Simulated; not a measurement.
Gas-phase electronic energies from the program, PBE0-D4/def2-TZVP geometries. CCSD(T)/CBS is the MP2 limit (def2-TZVPP, def2-QZVPP) plus CCSD(T) − MP2 in def2-TZVPP, frozen cores. This one scheme is used for every species. Functionals use def2-TZVPP. B3LYP here is the variant with VWN-RPA as its local correlation; programs differ in this. Each species was taken in one conformer, which may not be the lowest.

Consider the ligand exchange at a B–C bond: `C#CCBCC` + CH₃NH₂ → `CCBNC` + `C#CC`.

`C#CCBCC`:

Cartesian coordinates in Å:
```
C -0.766 -0.545 2.540
C -1.059 0.100 1.567
C -1.351 0.742 0.299
B -0.855 -0.451 -0.611
C 0.606 -0.576 -1.139
C 1.630 0.463 -0.706
H -0.523 -1.084 3.425
H -2.418 0.960 0.219
H -0.777 1.667 0.201
H -1.645 -1.316 -0.866
H 0.504 -0.583 -2.237
H 0.962 -1.591 -0.921
H 1.335 1.470 -1.013
H 1.743 0.475 0.381
H 2.614 0.269 -1.138
```

CH₃NH₂:

Z-matrix (Å, degrees):
```
C
N 1 1.453
H 1 1.092 2 109.4
H 1 1.100 2 115.4 3 -121.6
H 1 1.092 2 109.4 3 116.8
H 2 1.012 1 110.6 3 62.6
H 2 1.012 1 110.6 3 -179.3
```

`CCBNC`:

```xyz
15

C     0.654    0.296    1.963
C    -0.525   -0.496    1.414
B    -0.720   -0.496   -0.147
N     0.141    0.185   -0.997
C     0.067    0.257   -2.436
H     0.583    1.356    1.700
H     0.717    0.241    3.053
H     1.606   -0.076    1.569
H    -1.460   -0.140    1.867
H    -0.460   -1.543    1.740
H    -1.634   -1.094   -0.654
H     0.917    0.696   -0.601
H    -0.797   -0.315   -2.776
H    -0.049    1.289   -2.784
H     0.961   -0.161   -2.910
```

`C#CC`:

Cartesian coordinates in Å:
```
C -0.951 -0.783 -1.171
C -0.280 -0.230 -0.345
C 0.531 0.437 0.654
H -1.547 -1.274 -1.904
H 1.228 -0.263 1.121
H 1.114 1.245 0.205
H -0.094 0.867 1.440
```

Is it downhill or uphill in electronic energy at CCSD(T)/CBS, and by how much? (An estimate is asked.)

The program gave: Downhill: ΔE = -35.1 kcal/mol.

What do these levels give: r2SCAN-D4, B3LYP-D4, ωB97M-V, PBE, r2SCAN, PBE0, HF/def2-TZVPP, CCSD/def2-TZVPP, CCSD(T)/def2-TZVPP, HF/def2-QZVPP, HF/CBS(def2), MP2/CBS(def2)? (Best estimate.)

The calculation gave: r2SCAN-D4 -35.1, B3LYP-D4 -36.0, ωB97M-V -35.5, PBE -35.6, r2SCAN -35.3, PBE0 -35.5, HF/def2-TZVPP -36.2, CCSD/def2-TZVPP -35.6, CCSD(T)/def2-TZVPP -35.5, HF/def2-QZVPP -36.1, HF/CBS(def2) -36.1, MP2/CBS(def2) -34.6 kcal/mol.

Largest T1 diagnostic among the species: 0.011.

The D4 term adds +1.0 kcal/mol with B3LYP and +0.6 kcal/mol with PBE0; it sums over pairs of atoms, weighted by their polarisabilities, and B3LYP, whose exchange is more repulsive, gets the larger term.

Wall-clock times of runs on species here (7 to 15 atoms): PBE0-D4/def2-TZVPP single point (4 runs), 0.75 to 16 s each; B3LYP-D4/def2-TZVPP single point (4 runs), 0.95 to 26 s each; r2SCAN-D4/def2-TZVPP single point (4 runs), 1.4 to 16 s each; PBE0-D4/def2-TZVP relaxation (4 runs), 4.4 s to 3.4 min each; PBE0-D4/def2-TZVP vibrational analysis (2 runs), 21 to 25 s each; CCSD(T)/def2-TZVPP single point (4 runs), 7 s to 20 min each. They ran on 2 to 4 threads of Arm Neoverse V1 or Intel Xeon at 2.5 GHz (where recorded). Some hosts were shared, so the times are rough. The program was a development build.
